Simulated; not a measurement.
Question: The table gives one normalised radial function P(r) = r R(r) of Sg+ in [Rn] 5f13 6d4 7s2 (r in bohr). Calculated with a radial shooting solver on a logarithmic mesh with Libxc functionals: scalar-relativistic Kohn-Sham, PBE, spin-polarised, spherical densities, finite nucleus; open shells are filled with parallel spins first (spin-orbit coupling, left out, can overturn this in heavy ions); Fermi nuclear charge, rms radius 5.97 fm (estimated from 0.836 A^(1/3) + 0.57 fm).

| r | P |
|---|---|
| 0.001416 | 0.0503 |
| 0.001648 | 0.0534 |
| 0.001934 | 0.0565 |
| 0.002251 | 0.0592 |
| 0.002642 | 0.0614 |
| 0.003076 | 0.0627 |
| 0.003609 | 0.0631 |
| 0.004235 | 0.0620 |
| 0.004931 | 0.0594 |
| 0.005786 | 0.0544 |
| 0.006736 | 0.0473 |
| 0.007905 | 0.0370 |
| 0.009203 | 0.0243 |
| 0.0108 | 0.0079 |
| 0.01257 | -0.0102 |
| 0.01475 | -0.0310 |
| 0.01718 | -0.0511 |
| 0.02016 | -0.0704 |
| 0.02346 | -0.0842 |
| 0.02754 | -0.0907 |
| 0.03231 | -0.0853 |
| 0.03762 | -0.0669 |
| 0.04415 | -0.0329 |
| 0.05139 | 0.0106 |
| 0.06031 | 0.0611 |
| 0.07021 | 0.1026 |
| 0.08239 | 0.1255 |
| 0.09592 | 0.1155 |
| 0.1126 | 0.0661 |
| 0.131 | -0.0108 |
| 0.1538 | -0.1000 |
| 0.1805 | -0.1625 |
| 0.2101 | -0.1653 |
| 0.2465 | -0.0940 |
| 0.287 | 0.0277 |
| 0.3368 | 0.1624 |
| 0.3921 | 0.2360 |
| 0.4601 | 0.2078 |
| 0.5357 | 0.0772 |
| 0.6286 | -0.1204 |
| 0.7318 | -0.2881 |
| 0.8588 | -0.3660 |
| 0.9997 | -0.3094 |
| 1.173 | -0.1229 |
| 1.377 | 0.1405 |
| 1.603 | 0.3953 |
| 1.881 | 0.6042 |
| 2.19 | 0.7086 |
| 2.57 | 0.7095 |
| 2.991 | 0.6237 |
| 3.51 | 0.4792 |
| 4.087 | 0.3311 |
| 4.796 | 0.1970 |
| 5.583 | 0.1047 |
| 6.552 | 0.0453 |
| 7.627 | 0.0170 |
| 8.951 | 0.0049 |

Which n and l does it have? It may be an empty orbital.

Answer: n = 7, l = 0: the number of nodes gives n - l - 1 = 6, the rise at small r (about r^(l+1), flatter next to the nucleus through relativity) gives l, and the extent must fit the shell. The curve is that of 7s up; the table hardly tells the two spins apart. 7s up: eigenvalue -15.448 eV, 6 radial nodes at r = 0.0116, 0.0496, 0.129, 0.278, 0.572, 1.27 bohr, <r> = 2.69 bohr, 90 % of the charge inside 3.87 bohr.

Timing: the calculation behind this needed 0.38 s on one thread (processor not recorded).
